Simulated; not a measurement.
The numbers below are computed, except where a source is named.
All-electron atom: Rn2+ in [Xe] 4f14 5d9.5 6s2 6p4.5 (fractional occupations, a model configuration).

Level of theory: scalar-relativistic Kohn-Sham, SCAN, spin-polarised, spherical densities, finite nucleus; open shells are filled with parallel spins first (spin-orbit coupling, left out, can overturn this in heavy ions); meta-GGA in the generalised Kohn-Sham scheme; Fermi nuclear charge, rms radius 5.6915 fm (a radial shooting solver on a logarithmic mesh with Libxc functionals).

Energy parts (Ry):
part                        energy
total                  -47098.1124
kinetic                 53973.0223
electron-nucleus      -117990.7165
Hartree                 17760.0806
exchange-correlation     -840.4988

Orbitals (lengths in bohr, moments of r in powers of bohr; r(90%) holds 90 % of the orbital's charge):
| orbital | occ. | eigenvalue (Ry) | <1/r> | r(90%) | <r^2> |
|---|---|---|---|---|---|
| 1s up | 1 | -7253.487 | 109.2 | 0.0277 | 0.0003153 |
| 1s down | 1 | -7253.483 | 109.2 | 0.0277 | 0.0003153 |
| 2s up | 1 | -1324.732 | 25.73 | 0.0985 | 0.004749 |
| 2s down | 1 | -1324.727 | 25.73 | 0.0985 | 0.004749 |
| 2p up | 3 | -1123.633 | 22.18 | 0.0947 | 0.004118 |
| 2p down | 3 | -1123.626 | 22.18 | 0.0947 | 0.004118 |
| 3s up | 1 | -327.2901 | 9.529 | 0.239 | 0.03043 |
| 3s down | 1 | -327.2860 | 9.529 | 0.239 | 0.03043 |
| 3p up | 3 | -270.1445 | 8.511 | 0.248 | 0.03194 |
| 3p down | 3 | -270.1395 | 8.511 | 0.248 | 0.03194 |
| 3d up | 5 | -215.1750 | 7.945 | 0.233 | 0.02655 |
| 3d down | 5 | -215.1680 | 7.945 | 0.233 | 0.02655 |
| 4s up | 1 | -79.90445 | 4.122 | 0.510 | 0.1433 |
| 4s down | 1 | -79.89421 | 4.122 | 0.510 | 0.1433 |
| 4p up | 3 | -61.11282 | 3.683 | 0.551 | 0.1650 |
| 4p down | 3 | -61.10388 | 3.683 | 0.551 | 0.1650 |
| 4d up | 5 | -40.36009 | 3.319 | 0.591 | 0.1831 |
| 4d down | 5 | -40.34917 | 3.319 | 0.591 | 0.1830 |
| 4f up | 7 | -17.83016 | 2.951 | 0.639 | 0.1962 |
| 4f down | 7 | -17.81676 | 2.951 | 0.638 | 0.1961 |
| 5s up | 1 | -16.78305 | 1.786 | 1.09 | 0.6613 |
| 5s down | 1 | -16.73135 | 1.786 | 1.09 | 0.6613 |
| 5p up | 3 | -11.29396 | 1.546 | 1.24 | 0.8467 |
| 5p down | 3 | -11.24194 | 1.546 | 1.24 | 0.8468 |
| 5d up | 5 | -5.13489 | 1.233 | 1.57 | 1.299 |
| 5d down | 4.5 | -5.08297 | 1.234 | 1.57 | 1.293 |
| 6s up | 1 | -3.16358 | 0.7177 | 2.58 | 3.635 |
| 6s down | 1 | -3.04258 | 0.7284 | 2.55 | 3.559 |
| 6p up | 3 | -1.96885 | 0.5793 | 3.16 | 5.398 |
| 6p down | 1.5 | -1.84590 | 0.5749 | 3.21 | 5.534 |

The highest occupied level is 6p down at -25.115 eV. Spin moment in Bohr magnetons: 2.

Run time: the run behind this needed 0.43 s on one thread (processor not recorded).
